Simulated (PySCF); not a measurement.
## H₃SSi, SMILES `[SiH3][S+]` (charge 1, multiplicity 3)

These are B3LYP-D3(BJ)/def2-TZVP (PySCF) values and carry that method's errors.

```yaml
highest_occupied_spin_orbital: -15.57 eV
total_energy: -689.1792 Ha
cost: roughly 30 core-seconds
```

```xyz
5

Si    -0.2769     0.0137     0.0044
S      1.9588    -0.0971    -0.0314
H     -0.6248    -0.9099    -1.0939
H     -0.4943     1.4514    -0.2533
H     -0.5629    -0.4581     1.3742
```
Charge +1, spin multiplicity 3.
